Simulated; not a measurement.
def2 core potentials replace the inner electrons of In.

Species: In19P19H44 rod of 8 cages (charge 0, multiplicity 1).

Level of theory: PBE-D3(BJ)/def2-SVP. No frequencies were computed at this level.

Input:
```yaml
crystal:
  periodic: [false, false, false]
  atoms:
    - { symbol: In, position_ang: [-2.214883, 0.746648, -0.696366] }
    - { symbol: P, position_ang: [-3.702923, -0.744893, 0.788637] }
    - { symbol: P, position_ang: [-0.768921, -0.726473, -2.177263] }
    - { symbol: P, position_ang: [-0.711714, 2.199341, 0.798299] }
    - { symbol: In, position_ang: [-5.128, -2.206188, -0.70882] }
    - { symbol: In, position_ang: [-2.185433, -2.181396, -3.659551] }
    - { symbol: In, position_ang: [-2.220017, -2.212298, 2.252489] }
    - { symbol: In, position_ang: [0.735353, -2.225119, -0.707745] }
    - { symbol: In, position_ang: [0.735038, 0.722895, -3.691624] }
    - { symbol: In, position_ang: [0.721179, 0.701224, 2.273069] }
    - { symbol: In, position_ang: [0.724837, 3.678837, -0.702908] }
    - { symbol: P, position_ang: [-3.638537, -3.649821, -2.148705] }
    - { symbol: P, position_ang: [-0.709289, -3.653336, 0.750894] }
    - { symbol: P, position_ang: [-0.698306, -0.746517, 3.710757] }
    - { symbol: P, position_ang: [2.245346, -0.709307, 0.744834] }
    - { symbol: P, position_ang: [2.217053, 2.197788, -2.178602] }
    - { symbol: In, position_ang: [-2.202667, -5.159464, -0.692839] }
    - { symbol: In, position_ang: [3.649357, 0.748407, -0.691237] }
    - { symbol: P, position_ang: [-6.629176, -3.639765, 0.813999] }
    - { symbol: P, position_ang: [-3.666944, -3.640804, 3.722008] }
    - { symbol: P, position_ang: [2.191352, 2.228323, 3.697951] }
    - { symbol: P, position_ang: [2.216685, 5.139302, 0.757162] }
    - { symbol: In, position_ang: [-5.122695, -5.10856, -3.654896] }
    - { symbol: In, position_ang: [-5.139189, -5.157534, 2.197263] }
    - { symbol: In, position_ang: [3.655378, 3.704379, -3.620088] }
    - { symbol: In, position_ang: [3.682824, 3.648293, 2.227749] }
    - { symbol: P, position_ang: [-3.691157, -6.579171, 0.752549] }
    - { symbol: P, position_ang: [5.149356, 2.238813, 0.769003] }
    - { symbol: In, position_ang: [-8.067718, -5.162715, -0.709652] }
    - { symbol: In, position_ang: [3.694476, 6.600257, -0.692727] }
    - { symbol: P, position_ang: [-6.633809, -6.588568, -2.140166] }
    - { symbol: P, position_ang: [5.144864, 5.120985, -2.178299] }
    - { symbol: In, position_ang: [-5.130924, -8.101287, -0.698032] }
    - { symbol: In, position_ang: [6.635242, 3.693921, -0.692839] }
    - { symbol: P, position_ang: [5.13929, 5.15311, 3.715404] }
    - { symbol: P, position_ang: [5.145076, 8.085133, 0.78348] }
    - { symbol: In, position_ang: [6.608101, 6.621449, 2.237152] }
    - { symbol: P, position_ang: [8.026591, 5.150063, 0.738181] }
    - { symbol: H, position_ang: [-3.22117, 1.74953, -1.726725] }
    - { symbol: H, position_ang: [-4.489766, 0.110336, 1.575057] }
    - { symbol: H, position_ang: [-1.569578, 3.032322, 1.611861] }
    - { symbol: H, position_ang: [-6.178048, -1.143668, -1.732726] }
    - { symbol: H, position_ang: [-1.175414, -3.231707, -4.651536] }
    - { symbol: H, position_ang: [-3.24063, -1.184314, -4.669015] }
    - { symbol: H, position_ang: [1.760798, -3.210782, -1.733426] }
    - { symbol: H, position_ang: [1.752479, -0.269846, -4.675284] }
    - { symbol: H, position_ang: [-0.291663, 1.788088, -4.658857] }
    - { symbol: H, position_ang: [-0.244499, 4.698639, -1.712181] }
    - { symbol: H, position_ang: [0.093666, -4.472833, 1.615128] }
    - { symbol: H, position_ang: [-1.567835, 0.080194, 4.544887] }
    - { symbol: H, position_ang: [0.087108, -1.570313, 4.537554] }
    - { symbol: H, position_ang: [3.04636, -1.562846, 1.588453] }
    - { symbol: H, position_ang: [-1.175181, -6.160564, -1.773821] }
    - { symbol: H, position_ang: [4.689261, -0.299416, -1.716637] }
    - { symbol: H, position_ang: [-7.445386, -2.829821, 1.587933] }
    - { symbol: H, position_ang: [-4.481099, -2.820459, 4.5371] }
    - { symbol: H, position_ang: [-2.826314, -4.491595, 4.529936] }
    - { symbol: H, position_ang: [1.381737, 3.051538, 4.514793] }
    - { symbol: H, position_ang: [3.016213, 1.400992, 4.563111] }
    - { symbol: H, position_ang: [1.41147, 5.982654, 1.594875] }
    - { symbol: H, position_ang: [-4.143965, -6.130988, -4.628078] }
    - { symbol: H, position_ang: [-6.158666, -4.074372, -4.648892] }
    - { symbol: H, position_ang: [-6.16386, -6.15281, 3.216153] }
    - { symbol: H, position_ang: [4.645915, 2.616015, -4.632097] }
    - { symbol: H, position_ang: [2.659717, 4.658161, -4.675503] }
    - { symbol: H, position_ang: [-2.825792, -7.429957, 1.554741] }
    - { symbol: H, position_ang: [5.952801, 1.393488, 1.597872] }
    - { symbol: H, position_ang: [-9.11338, -4.090288, -1.73101] }
    - { symbol: H, position_ang: [-9.119958, -6.159356, 0.337699] }
    - { symbol: H, position_ang: [2.663069, 7.652007, -1.723205] }
    - { symbol: H, position_ang: [-7.429829, -7.437036, -2.960738] }
    - { symbol: H, position_ang: [5.994287, 5.971703, -2.976115] }
    - { symbol: H, position_ang: [-4.091485, -9.083357, -1.696851] }
    - { symbol: H, position_ang: [-6.170106, -9.072728, 0.291851] }
    - { symbol: H, position_ang: [7.593064, 2.642953, -1.688682] }
    - { symbol: H, position_ang: [4.327119, 5.966358, 4.492193] }
    - { symbol: H, position_ang: [5.97497, 4.329171, 4.529098] }
    - { symbol: H, position_ang: [4.331955, 8.882265, 1.57269] }
    - { symbol: H, position_ang: [5.957017, 8.883248, -0.057996] }
    - { symbol: H, position_ang: [7.648309, 7.63284, 3.289559] }
    - { symbol: H, position_ang: [8.915117, 4.324533, 1.590399] }
    - { symbol: H, position_ang: [8.883455, 5.924828, -0.084258] }
basis:
  gaussian: { orbitals: def2-svp }
hamiltonian:
  xc: pbe
  dispersion: d3bj
relax:
  max_steps: 150
  f_tol: 0.02
scf:
  lower_state_search: "off"
```

Output:

```
[...]
12489 factors; their error is unknown
mean field -275386.52673029 eV, -10120.2681936461 hartree, gradient 1.2e-6 eV, S^2 0.000000; 0 other end points of the search recorded, 0 dependent functions left out
reference -275386.52694025 eV, -10120.2682013621 hartree; 364, 364 occupied and 692, 692 virtual orbitals, 12489 factors
relax step   7: F+E_penalty+E_count = -275392.70243127 eV  Δ(F+E_penalty+E_count) = -4.916e-3 eV  max|allowed force component| = 1.966e-2 eV/Å  Δτ_max = 0.0531 Å  (21 SCF iters, accepted)
these checks for a lower state are left out or cut short: stability, starts, cluster_reference, orbital_swaps, neighbouring_geometries, increment
12489 factors; their error is unknown
mean field evaluation 64: about -275386.5269 eV, gradient 1.2e-6 eV
mean field -275386.52689190 eV, -10120.2681995850 hartree, gradient 1.2e-6 eV, S^2 0.000000; 0 other end points of the search recorded, 0 dependent functions left out
reference -275386.52710186 eV, -10120.2682073011 hartree; 364, 364 occupied and 692, 692 virtual orbitals, 12489 factors
relax step   8: F+E_penalty+E_count = -275392.70625858 eV  Δ(F+E_penalty+E_count) = -3.827e-3 eV  max|allowed force component| = 2.969e-2 eV/Å  Δτ_max = 0.0710 Å  (20 SCF iters, accepted)
these checks for a lower state are left out or cut short: stability, starts, cluster_reference, orbital_swaps, neighbouring_geometries, increment
12489 factors; their error is unknown
mean field -275386.52643166 eV, -10120.2681826717 hartree, gradient 1.2e-6 eV, S^2 0.000000; 0 other end points of the search recorded, 0 dependent functions left out
reference -275386.52664157 eV, -10120.2681903858 hartree; 364, 364 occupied and 692, 692 virtual orbitals, 12489 factors
relax step   9: F+E_penalty+E_count = -275392.70886090 eV  Δ(F+E_penalty+E_count) = -2.602e-3 eV  max|allowed force component| = 2.104e-2 eV/Å  Δτ_max = 0.0699 Å  (21 SCF iters, accepted)
these checks for a lower state are left out or cut short: stability, starts, cluster_reference, orbital_swaps, neighbouring_geometries, increment
12489 factors; their error is unknown
mean field -275386.52662982 eV, -10120.2681899538 hartree, gradient 1.2e-6 eV, S^2 0.000000; 0 other end points of the search recorded, 0 dependent functions left out
reference -275386.52683974 eV, -10120.2681976681 hartree; 364, 364 occupied and 692, 692 virtual orbitals, 12489 factors
relax step  10: F+E_penalty+E_count = -275392.71030553 eV  Δ(F+E_penalty+E_count) = -1.445e-3 eV  max|allowed force component| = 1.974e-2 eV/Å  Δτ_max = 0.0396 Å  (21 SCF iters, accepted)
these checks for a lower state are left out or cut short: stability, starts, cluster_reference, orbital_swaps, neighbouring_geometries, increment
12489 factors; their error is unknown
mean field -275386.52319330 eV, -10120.2680636640 hartree, gradient 1.4e-6 eV, S^2 0.000000; 0 other end points of the search recorded, 0 dependent functions left out
reference -275386.52340322 eV, -10120.2680713784 hartree; 364, 364 occupied and 692, 692 virtual orbitals, 12489 factors
relax step  11: F+E_penalty+E_count = -275392.70554412 eV  Δ(F+E_penalty+E_count) = +4.761e-3 eV  max|allowed force component| = 5.845e-2 eV/Å  Δτ_max = 0.0852 Å  (20 SCF iters, rejected (line search))
these checks for a lower state are left out or cut short: stability, starts, cluster_reference, orbital_swaps, neighbouring_geometries, increment
12489 factors; their error is unknown
mean field -275386.52850879 eV, -10120.2682590046 hartree, gradient 1.3e-6 eV, S^2 0.000000; 0 other end points of the search recorded, 0 dependent functions left out
reference -275386.52871867 eV, -10120.2682667175 hartree; 364, 364 occupied and 692, 692 virtual orbitals, 12489 factors
relax step  12: F+E_penalty+E_count = -275392.71114244 eV  Δ(F+E_penalty+E_count) = -8.369e-4 eV  max|allowed force component| = 1.999e-2 eV/Å  Δτ_max = 0.0421 Å  (21 SCF iters, accepted)
these checks for a lower state are left out or cut short: stability, starts, cluster_reference, orbital_swaps, neighbouring_geometries, increment
12489 factors; their error is unknown
mean field evaluation 96: about -275386.5245 eV, gradient 1.2e-4 eV
mean field -275386.52453782 eV, -10120.2681130742 hartree, gradient 1.2e-6 eV, S^2 0.000000; 0 other end points of the search recorded, 0 dependent functions left out
reference -275386.52474794 eV, -10120.2681207960 hartree; 364, 364 occupied and 692, 692 virtual orbitals, 12489 factors
relax step  13: F+E_penalty+E_count = -275392.70782900 eV  Δ(F+E_penalty+E_count) = +3.313e-3 eV  max|allowed force component| = 3.980e-2 eV/Å  Δτ_max = 0.0600 Å  (21 SCF iters, rejected (line search))
these checks for a lower state are left out or cut short: stability, starts, cluster_reference, orbital_swaps, neighbouring_geometries, increment
12489 factors; their error is unknown
mean field -275386.52985547 eV, -10120.2683084944 hartree, gradient 1.2e-6 eV, S^2 0.000000; 0 other end points of the search recorded, 0 dependent functions left out
reference -275386.53006543 eV, -10120.2683162103 hartree; 364, 364 occupied and 692, 692 virtual orbitals, 12489 factors
relax step  14: F+E_penalty+E_count = -275392.71235156 eV  Δ(F+E_penalty+E_count) = -1.209e-3 eV  max|allowed force component| = 5.367e-3 eV/Å  Δτ_max = 0.0179 Å  (22 SCF iters, accepted)
Total energy: -275392.71256152 eV, -10120.4955187508 hartree
Atom 0 at    -2.370405     0.703340    -1.000755 Å, force     0.000661    -0.000956    -0.000263 eV/Å
Atom 1 at    -3.756837    -0.813301     0.579526 Å, force     0.000165     0.001177     0.000330 eV/Å
Atom 2 at    -0.752849    -0.744644    -2.281061 Å, force    -0.000426    -0.000464     0.000027 eV/Å
Atom 3 at    -0.731865     2.208244     0.548896 Å, force    -0.000024     0.001141    -0.001188 eV/Å
Atom 4 at    -5.426911    -2.374514    -0.869499 Å, force     0.000119     0.000968    -0.000482 eV/Å
Atom 5 at    -2.323123    -2.317376    -3.823344 Å, force     0.000693     0.000765     0.000282 eV/Å
Atom 6 at    -2.343065    -2.339486     1.983176 Å, force     0.001858     0.001928     0.002352 eV/Å
Atom 7 at     0.695854    -2.363998    -1.003741 Å, force    -0.001076     0.000500    -0.000351 eV/Å
Atom 8 at     0.694581     0.708613    -3.880761 Å, force    -0.000724    -0.000680     0.000497 eV/Å
Atom 9 at     0.713346     0.718258     1.958231 Å, force     0.001793     0.001328     0.002627 eV/Å
Atom 10 at     0.676275     3.739645    -0.998125 Å, force    -0.000791    -0.001653    -0.000425 eV/Å
Atom 11 at    -3.761258    -3.749683    -2.182553 Å, force    -0.001398    -0.001075    -0.000909 eV/Å
Atom 12 at    -0.820739    -3.752595     0.574716 Å, force     0.001370     0.000675    -0.000424 eV/Å
Atom 13 at    -0.761363    -0.758239     3.479012 Å, force     0.000938    -0.001291    -0.000293 eV/Å
Atom 14 at     2.201425    -0.729349     0.549182 Å, force     0.000555    -0.000128    -0.000343 eV/Å
Atom 15 at     2.264833     2.265940    -2.284465 Å, force     0.000936     0.000613     0.000287 eV/Å
Atom 16 at    -2.386646    -5.419005    -0.873757 Å, force     0.000704    -0.000477    -0.000113 eV/Å
Atom 17 at     3.735815     0.675448    -0.997352 Å, force    -0.001160    -0.000045    -0.000284 eV/Å
Atom 18 at    -6.723766    -3.887371     0.774954 Å, force    -0.001240     0.000906    -0.001212 eV/Å
Atom 19 at    -3.758716    -3.757254     3.579843 Å, force     0.000058     0.000806     0.002805 eV/Å
Atom 20 at     2.252461     2.256789     3.507272 Å, force    -0.001050     0.000189    -0.001994 eV/Å
Atom 21 at     2.288635     5.208009     0.628669 Å, force    -0.001159    -0.000342     0.001459 eV/Å
Atom 22 at    -5.292716    -5.273894    -3.739295 Å, force     0.000473     0.000354     0.000897 eV/Å
Atom 23 at    -5.485334    -5.477376     2.320750 Å, force     0.001568     0.001559     0.000951 eV/Å
Atom 24 at     3.691704     3.689977    -3.907787 Å, force    -0.001593    -0.001301     0.001410 eV/Å
Atom 25 at     3.781033     3.781521     2.073329 Å, force     0.000963     0.000071     0.002644 eV/Å
Atom 26 at    -3.898644    -6.715838     0.771549 Å, force     0.000092     0.000039    -0.003157 eV/Å
Atom 27 at     5.205582     2.286525     0.629384 Å, force    -0.000358    -0.001646     0.000691 eV/Å
Atom 28 at    -8.488742    -5.386509    -0.587160 Å, force    -0.000220     0.001019    -0.000991 eV/Å
Atom 29 at     3.726480     6.798513    -0.799927 Å, force    -0.000738     0.000978    -0.000091 eV/Å
Atom 30 at    -6.641612    -6.627085    -1.932680 Å, force    -0.001741    -0.001869     0.001266 eV/Å
Atom 31 at     5.176588     5.174095    -2.116675 Å, force    -0.000251    -0.002009     0.003746 eV/Å
Atom 32 at    -5.398799    -8.477469    -0.593661 Å, force     0.001147    -0.000517    -0.001132 eV/Å
Atom 33 at     6.798514     3.721379    -0.799562 Å, force     0.000526    -0.001453    -0.000791 eV/Å
Atom 34 at     5.246981     5.244919     3.707209 Å, force    -0.001159     0.000603     0.003292 eV/Å
Atom 35 at     5.321700     8.046943     1.005478 Å, force     0.002110     0.005367    -0.002420 eV/Å
Atom 36 at     6.958325     6.952235     2.688348 Å, force     0.004127     0.004746     0.000344 eV/Å
Atom 37 at     8.050458     5.313323     1.006064 Å, force     0.002726     0.004363    -0.003463 eV/Å
Atom 38 at    -3.334113     1.924739    -1.778064 Å, force    -0.000618     0.000464    -0.000507 eV/Å
Atom 39 at    -4.429113     0.025262     1.532500 Å, force     0.001313    -0.001931    -0.001232 eV/Å
Atom 40 at    -1.414507     3.046947     1.494243 Å, force     0.000718    -0.001407     0.000095 eV/Å
Atom 41 at    -6.454222    -1.203314    -1.646931 Å, force     0.000084    -0.000512    -0.000273 eV/Å
Atom 42 at    -1.153058    -3.367843    -4.578509 Å, force    -0.000580    -0.000609    -0.000584 eV/Å
Atom 43 at    -3.368916    -1.149203    -4.587618 Å, force    -0.000720    -0.000514    -0.000614 eV/Å
Atom 44 at     1.917355    -3.325669    -1.783538 Å, force     0.000109    -0.000605    -0.000152 eV/Å
Atom 45 at     1.904271    -0.295013    -4.634418 Å, force    -0.000076     0.000244    -0.000184 eV/Å
Atom 46 at    -0.311752     1.927442    -4.616317 Å, force     0.000087    -0.000169    -0.000455 eV/Å
Atom 47 at    -0.252753     4.996503    -1.758030 Å, force     0.000057     0.000998     0.000043 eV/Å
Atom 48 at     0.018393    -4.427162     1.525518 Å, force    -0.001513     0.000972    -0.000677 eV/Å
Atom 49 at    -1.440286     0.095037     4.407134 Å, force    -0.000504     0.000704     0.000734 eV/Å
Atom 50 at     0.093691    -1.436691     4.406012 Å, force    -0.000623     0.000431    -0.000462 eV/Å
Atom 51 at     3.038135    -1.414433     1.494538 Å, force    -0.001362     0.001062    -0.000274 eV/Å
Atom 52 at    -1.217906    -6.447036    -1.653953 Å, force    -0.000698     0.000227    -0.000162 eV/Å
Atom 53 at     4.991484    -0.255810    -1.756530 Å, force     0.001014     0.000267    -0.000116 eV/Å
Atom 54 at    -7.450176    -3.013467     1.651226 Å, force     0.001857    -0.000978    -0.000585 eV/Å
Atom 55 at    -4.341595    -2.821542     4.496468 Å, force     0.001021    -0.001345    -0.001851 eV/Å
Atom 56 at    -2.820748    -4.345833     4.490433 Å, force    -0.001057     0.000905    -0.001371 eV/Å
Atom 57 at     1.530387     3.070818     4.437295 Å, force    -0.001321    -0.000493     0.000654 eV/Å
Atom 58 at     3.063189     1.535403     4.440642 Å, force     0.000570    -0.001583     0.001058 eV/Å
Atom 59 at     1.581937     6.040001     1.561592 Å, force     0.002535    -0.001220    -0.002090 eV/Å
Atom 60 at    -4.197891    -6.378060    -4.535951 Å, force     0.000026    -0.000966     0.000150 eV/Å
Atom 61 at    -6.398436    -4.174340    -4.527289 Å, force    -0.000944     0.000128     0.000051 eV/Å
Atom 62 at    -6.258941    -6.251661     3.670578 Å, force    -0.000654    -0.000602    -0.000599 eV/Å
Atom 63 at     4.967463     2.737524    -4.606992 Å, force     0.000871    -0.000450    -0.001053 eV/Å
Atom 64 at     2.741502     4.966235    -4.609139 Å, force    -0.000283     0.000642    -0.000917 eV/Å
Atom 65 at    -3.024460    -7.444290     1.645646 Å, force     0.000345     0.000579     0.000883 eV/Å
Atom 66 at     6.036458     1.578670     1.562415 Å, force    -0.001334     0.002692    -0.001803 eV/Å
Atom 67 at    -9.364710    -4.248935    -1.579697 Å, force    -0.000454     0.000368    -0.000468 eV/Å
Atom 68 at    -9.195820    -6.423940     0.630855 Å, force     0.000035    -0.000069     0.001241 eV/Å
Atom 69 at     2.933707     8.137678    -1.563158 Å, force    -0.000031     0.000607     0.000155 eV/Å
Atom 70 at    -7.462250    -7.445571    -2.782982 Å, force     0.000345     0.000239     0.001519 eV/Å
Atom 71 at     6.053750     6.049244    -2.841844 Å, force     0.000225     0.000862    -0.000188 eV/Å
Atom 72 at    -4.261687    -9.349761    -1.590063 Å, force     0.000160    -0.000230    -0.000218 eV/Å
Atom 73 at    -6.434566    -9.188823     0.623194 Å, force    -0.000364    -0.000130     0.001304 eV/Å
Atom 74 at     8.136191     2.925790    -1.562561 Å, force     0.000223     0.000180    -0.000010 eV/Å
Atom 75 at     4.403906     5.929327     4.639656 Å, force     0.002603    -0.001706    -0.002433 eV/Å
Atom 76 at     5.929455     4.401079     4.640234 Å, force    -0.001302     0.000920    -0.001181 eV/Å
Atom 77 at     4.571135     9.005339     1.761374 Å, force     0.000639    -0.002899    -0.000581 eV/Å
Atom 78 at     6.145944     8.990540     0.309829 Å, force    -0.004215    -0.003580     0.003477 eV/Å
Atom 79 at     7.886934     7.879446     3.812734 Å, force    -0.000266    -0.000257    -0.000585 eV/Å
Atom 80 at     9.006044     4.560316     1.762779 Å, force    -0.000588    -0.001173     0.000624 eV/Å
Atom 81 at     8.996733     6.135087     0.311090 Å, force    -0.003807    -0.004250     0.004059 eV/Å
Dipole moment:     6.063558     6.052480     5.264222 e Å
Checks for a lower state left out: stability, starts, cluster_reference, orbital_swaps, neighbouring_geometries, increment
```

Cost: around 2.8 core-hours (rough).
